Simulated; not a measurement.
# Nudged elastic band run: Al$_{2}$H$_{6}$Si$_{2}$

The input (input.yaml):

```yaml
crystal:
  periodic: [false, false, false]
  atoms:
    - { symbol: Si, position_ang: [-1.436739, 1.272387, -1.419953] }
    - { symbol: Al, position_ang: [-0.150084, -0.448546, -0.191242] }
    - { symbol: Al, position_ang: [0.523555, -2.39575, 1.228388] }
    - { symbol: Si, position_ang: [1.892528, -0.45879, 1.212607] }
    - { symbol: H, position_ang: [-1.981029, 0.690399, -2.702915] }
    - { symbol: H, position_ang: [-2.612535, 1.763618, -0.609654] }
    - { symbol: H, position_ang: [-0.584983, 2.465816, -1.776306] }
    - { symbol: H, position_ang: [0.823747, -3.966413, 1.329676] }
    - { symbol: H, position_ang: [0.627379, 0.529422, 1.254113] }
    - { symbol: H, position_ang: [2.98126, 0.496657, 1.678285] }
basis:
  gaussian: { orbitals: def2-SVP }
hamiltonian:
  xc: revpbe
  dispersion: d4
neb:
  order_check: false
  images: 7
  f_tol: 0.05
  max_iterations: 60
  final_atoms:
    - { symbol: Si, position_ang: [-1.42603919, 0.95150277, -1.54041898] }
    - { symbol: Al, position_ang: [-0.21796221, -0.42770339, 0.10649576] }
    - { symbol: Al, position_ang: [0.38258215, -2.5040226, 1.4302668] }
    - { symbol: Si, position_ang: [1.70457043, -0.46488277, 1.78715143] }
    - { symbol: H, position_ang: [-2.27624018, 0.09665044, -2.44765529] }
    - { symbol: H, position_ang: [-2.32227578, 1.95263328, -0.85617153] }
    - { symbol: H, position_ang: [-0.44936641, 1.7180348, -2.40020475] }
    - { symbol: H, position_ang: [0.4570609, -1.87272218, -0.50476759] }
    - { symbol: H, position_ang: [1.49037805, 0.00329591, 3.21091021] }
    - { symbol: H, position_ang: [2.74039123, 0.49601374, 1.21739295] }
  initial_path:
    images:
      - { positions_ang: [[-1.436739, 1.272387, -1.419953], [-0.150084, -0.448546, -0.191242], [0.523555, -2.39575, 1.228388], [1.892528, -0.45879, 1.212607], [-1.981029, 0.690399, -2.702915], [-2.612535, 1.763618, -0.609654], [-0.584983, 2.465816, -1.776306], [0.823747, -3.966413, 1.329676], [0.627379, 0.529422, 1.254113], [2.98126, 0.496657, 1.678285]] }
      - { positions_ang: [[-1.42412004, 1.16626389, -1.43304039], [-0.09105173, -0.3880224, -0.15792913], [0.58162023, -2.36840811, 1.2329197], [1.85768219, -0.38298464, 1.32052519], [-1.96120417, 0.50318177, -2.66026801], [-2.60475148, 1.66984755, -0.63359337], [-0.62381333, 2.35800947, -1.86457238], [0.5556967, -3.4713165, 0.93692929], [0.78355202, 0.50453859, 1.68402936], [3.00948861, 0.35769038, 1.57799875]] }
      - { positions_ang: [[-1.41150108, 1.06014078, -1.44612777], [-0.03201946, -0.3274988, -0.12461625], [0.63968546, -2.34106622, 1.23745141], [1.82283638, -0.30717928, 1.42844338], [-1.94137933, 0.31596454, -2.61762103], [-2.59696795, 1.5760771, -0.65753275], [-0.66264367, 2.25020293, -1.95283877], [0.28764639, -2.97622, 0.54418257], [0.93972505, 0.47965518, 2.11394572], [3.03771722, 0.21872377, 1.47771249]] }
      - { positions_ang: [[-1.39888213, 0.95401768, -1.45921516], [0.0270128, -0.2669752, -0.09130338], [0.69775069, -2.31372433, 1.24198311], [1.78799057, -0.23137393, 1.53636157], [-1.9215545, 0.1287473, -2.57497404], [-2.58918443, 1.48230666, -0.68147212], [-0.701474, 2.1423964, -2.04110515], [0.01959609, -2.4811235, 0.15143586], [1.09589807, 0.45477177, 2.54386207], [3.06594583, 0.07975715, 1.37742624]] }
      - { positions_ang: [[-1.38626317, 0.84789457, -1.47230255], [0.08604507, -0.2064516, -0.05799051], [0.75581592, -2.28638244, 1.24651482], [1.75314476, -0.15556857, 1.64427975], [-1.90172967, -0.05846993, -2.53232705], [-2.58140091, 1.38853621, -0.70541149], [-0.74030434, 2.03458986, -2.12937153], [-0.24845421, -1.986027, -0.24131086], [1.2520711, 0.42988836, 2.97377843], [3.09417444, -0.05920947, 1.27713999]] }
      - { positions_ang: [[-1.39620717, 0.87379662, -1.48933166], [0.01004325, -0.26176455, -0.01686894], [0.66250747, -2.34079248, 1.29245281], [1.74100118, -0.23289712, 1.67999767], [-1.99535729, -0.01968983, -2.51115911], [-2.51661962, 1.52956048, -0.7431015], [-0.66756985, 1.9554511, -2.19707984], [-0.07207543, -1.95770079, -0.30717504], [1.31164784, 0.32324025, 3.03306138], [3.00572864, 0.07959633, 1.26220323]] }
      - { positions_ang: [[-1.40615118, 0.89969867, -1.50636076], [-0.06595857, -0.3170775, 0.02425263], [0.56919903, -2.39520252, 1.33839081], [1.7288576, -0.31022567, 1.71571559], [-2.08898492, 0.01909026, -2.48999117], [-2.45183834, 1.67058475, -0.78079151], [-0.59483537, 1.87631233, -2.26478814], [0.10430335, -1.92937459, -0.37303922], [1.37122457, 0.21659214, 3.09234432], [2.91728284, 0.21840213, 1.24726647]] }
      - { positions_ang: [[-1.41609519, 0.92560072, -1.52338987], [-0.14196039, -0.37239044, 0.06537419], [0.47589059, -2.44961256, 1.3843288], [1.71671402, -0.38755422, 1.75143351], [-2.18261255, 0.05787035, -2.46882323], [-2.38705706, 1.81160901, -0.81848152], [-0.52210089, 1.79717357, -2.33249645], [0.28068212, -1.90104839, -0.43890341], [1.43080131, 0.10994402, 3.15162727], [2.82883703, 0.35720793, 1.23232971]] }
      - { positions_ang: [[-1.42603919, 0.95150277, -1.54041898], [-0.21796221, -0.42770339, 0.10649576], [0.38258215, -2.5040226, 1.4302668], [1.70457043, -0.46488277, 1.78715143], [-2.27624018, 0.09665044, -2.44765529], [-2.32227578, 1.95263328, -0.85617153], [-0.44936641, 1.7180348, -2.40020475], [0.4570609, -1.87272218, -0.50476759], [1.49037805, 0.00329591, 3.21091021], [2.74039123, 0.49601374, 1.21739295]] }
```

Run as:

```bash
$ dft run input.yaml --threads 2 --pin off --max-ram 3072MiB --backend cpu --events-out ev --progress --plain --runs-dir out
```

Output, in part (warnings, iteration lines, the closing report on the highest movable image, with atoms numbered from 0):

```
NEB end point (image 0): max|allowed force component| = 1.901e-2 eV/Å (the criterion of neb.relax_end_points is 1.000e-2)
NEB end point (image 8): max|allowed force component| = 1.782e-2 eV/Å (the criterion of neb.relax_end_points is 1.000e-2)
NEB iter   1: max|band force component| = 2.019e1 eV/Å  barrier→ = 7.4533 eV  barrier← = 7.4452 eV  Δτ_max = 0.1960 Å  (439 SCF iters)
NEB iter   2: max|band force component| = 8.150e0 eV/Å  barrier→ = 2.6514 eV  barrier← = 2.6433 eV  Δτ_max = 0.1964 Å  (256 SCF iters)
NEB iter   3: max|band force component| = 3.886e0 eV/Å  barrier→ = 1.2254 eV  barrier← = 1.2173 eV  Δτ_max = 0.2000 Å  (228 SCF iters)
NEB iter   4: max|band force component| = 1.529e0 eV/Å  barrier→ = 1.0566 eV  barrier← = 1.0486 eV  Δτ_max = 0.2000 Å  (207 SCF iters)
NEB iter   5: max|band force component| = 9.246e-1 eV/Å  barrier→ = 0.9786 eV  barrier← = 0.9705 eV  Δτ_max = 0.2000 Å  (207 SCF iters)
NEB iter   6: max|band force component| = 6.226e-1 eV/Å  barrier→ = 0.9029 eV  barrier← = 0.8948 eV  Δτ_max = 0.2000 Å  (205 SCF iters)
NEB iter   7: max|band force component| = 5.554e-1 eV/Å  barrier→ = 0.7752 eV  barrier← = 0.7671 eV  Δτ_max = 0.1947 Å  (204 SCF iters)
NEB iter   8: max|band force component| = 5.224e-1 eV/Å  barrier→ = 0.7110 eV  barrier← = 0.7029 eV  Δτ_max = 0.1990 Å  (206 SCF iters)
NEB iter   9: max|band force component| = 4.889e-1 eV/Å  barrier→ = 0.6951 eV  barrier← = 0.6871 eV  CI = image 2  Δτ_max = 0.1007 Å  (208 SCF iters)
NEB iter  10: max|band force component| = 3.867e-1 eV/Å  barrier→ = 0.7796 eV  barrier← = 0.7716 eV  CI = image 2  Δτ_max = 0.1017 Å  (199 SCF iters)
NEB iter  11: max|band force component| = 2.567e-1 eV/Å  barrier→ = 0.8581 eV  barrier← = 0.8501 eV  CI = image 2  Δτ_max = 0.1006 Å  (200 SCF iters)
NEB iter  12: max|band force component| = 2.879e-1 eV/Å  barrier→ = 0.8688 eV  barrier← = 0.8607 eV  CI = image 2  Δτ_max = 0.1006 Å  (199 SCF iters)
NEB iter  13: max|band force component| = 3.084e-1 eV/Å  barrier→ = 0.8512 eV  barrier← = 0.8431 eV  CI = image 2  Δτ_max = 0.1004 Å  (200 SCF iters)
NEB iter  14: max|band force component| = 3.181e-1 eV/Å  barrier→ = 0.8308 eV  barrier← = 0.8227 eV  CI = image 2  Δτ_max = 0.2000 Å  (201 SCF iters)
NEB iter  15: max|band force component| = 4.442e-1 eV/Å  barrier→ = 0.7976 eV  barrier← = 0.7895 eV  CI = image 2  Δτ_max = 0.1010 Å  (202 SCF iters)
NEB iter  16: max|band force component| = 2.530e-1 eV/Å  barrier→ = 0.7880 eV  barrier← = 0.7799 eV  CI = image 2  Δτ_max = 0.0853 Å  (200 SCF iters)
NEB iter  17: max|band force component| = 1.957e-1 eV/Å  barrier→ = 0.7823 eV  barrier← = 0.7742 eV  CI = image 2  Δτ_max = 0.1202 Å  (201 SCF iters)
NEB iter  18: max|band force component| = 1.066e-1 eV/Å  barrier→ = 0.7784 eV  barrier← = 0.7703 eV  CI = image 2  Δτ_max = 0.1988 Å  (200 SCF iters)
NEB iter  19: max|band force component| = 2.554e-1 eV/Å  barrier→ = 0.7770 eV  barrier← = 0.7690 eV  CI = image 2  Δτ_max = 0.1000 Å  (202 SCF iters)
NEB iter  20: max|band force component| = 1.736e-1 eV/Å  barrier→ = 0.7768 eV  barrier← = 0.7687 eV  CI = image 2  Δτ_max = 0.1002 Å  (201 SCF iters)
NEB iter  21: max|band force component| = 1.263e-1 eV/Å  barrier→ = 0.7764 eV  barrier← = 0.7683 eV  CI = image 2  Δτ_max = 0.1004 Å  (205 SCF iters)
NEB iter  22: max|band force component| = 1.510e-1 eV/Å  barrier→ = 0.7762 eV  barrier← = 0.7682 eV  CI = image 2  Δτ_max = 0.0499 Å  (197 SCF iters)
NEB iter  23: max|band force component| = 1.618e-1 eV/Å  barrier→ = 0.7762 eV  barrier← = 0.7681 eV  CI = image 2  Δτ_max = 0.0502 Å  (191 SCF iters)
NEB iter  24: max|band force component| = 8.834e-2 eV/Å  barrier→ = 0.7762 eV  barrier← = 0.7681 eV  CI = image 2  Δτ_max = 0.0501 Å  (187 SCF iters)
NEB iter  25: max|band force component| = 6.013e-2 eV/Å  barrier→ = 0.7762 eV  barrier← = 0.7681 eV  CI = image 2  Δτ_max = 0.0502 Å  (182 SCF iters)
NEB iter  26: max|band force component| = 5.580e-2 eV/Å  barrier→ = 0.7762 eV  barrier← = 0.7681 eV  CI = image 2  Δτ_max = 0.0501 Å  (183 SCF iters)
NEB iter  27: max|band force component| = 5.627e-2 eV/Å  barrier→ = 0.7762 eV  barrier← = 0.7681 eV  CI = image 2  Δτ_max = 0.0501 Å  (180 SCF iters)
NEB iter  28: max|band force component| = 4.573e-2 eV/Å  barrier→ = 0.7762 eV  barrier← = 0.7681 eV  CI = image 2  Δτ_max = 0.0000 Å  (400 SCF iters)
Total energy: -29029.81014888 eV, -1066.8258458594 hartree
Atom 0 at    -1.410150     1.102490    -1.282608 Å, force    -0.000011     0.000052     0.000032 eV/Å
Atom 1 at    -0.174646    -0.602471     0.025857 Å, force    -0.000102    -0.000082     0.000035 eV/Å
Atom 2 at     1.170921    -2.531292     1.383370 Å, force     0.000393     0.000413     0.000421 eV/Å
Atom 3 at     1.970321    -0.296454     1.145309 Å, force     0.000315    -0.000431     0.000140 eV/Å
Atom 4 at    -2.429848     0.457539    -2.186798 Å, force     0.000074    -0.000044     0.000057 eV/Å
Atom 5 at    -2.140641     2.050873    -0.363150 Å, force     0.000002     0.000011    -0.000050 eV/Å
Atom 6 at    -0.460058     1.902085    -2.139382 Å, force     0.000007     0.000004    -0.000034 eV/Å
Atom 7 at     0.372494    -3.350808     0.231410 Å, force    -0.000333    -0.000365    -0.000485 eV/Å
Atom 8 at     0.827428     0.814474     0.755804 Å, force    -0.000373     0.000474    -0.000131 eV/Å
Atom 9 at     2.357279     0.402363     2.433187 Å, force     0.000028    -0.000032     0.000015 eV/Å
Dipole moment:    -0.142835    -0.004716     0.068392 e Å
```

The run converged. The profile has 2 maxima (images 2, 7) with wells between them (image 5): this band takes more than one step, which may be the mechanism or a detour left from its start path. A vibrational analysis at the climbing image gives one clearly imaginary mode, 411i cm⁻¹: a first-order saddle point.

Final band (atoms are numbered from 1 in the order of the input):

| image | path coordinate (Å) | energy (kJ/mol) | Al2–H8 (Å) |
| --- | --- | --- | --- |
| 0 | 0.00 | 0.0 | 3.95 |
| 1 | 1.41 | 7.5 | 3.79 |
| 2 | 2.81 | 74.9 | 2.81 |
| 3 | 4.61 | 8.7 | 1.70 |
| 4 | 6.41 | 9.1 | 1.68 |
| 5 | 8.21 | 1.1 | 1.70 |
| 6 | 10.01 | 12.0 | 1.71 |
| 7 | 11.81 | 12.4 | 1.69 |
| 8 | 13.61 | 0.8 | 1.71 |

Time of the run: 6.2 min on 2 threads of Arm Neoverse V2, on a shared host, peak memory 0.2 GiB.
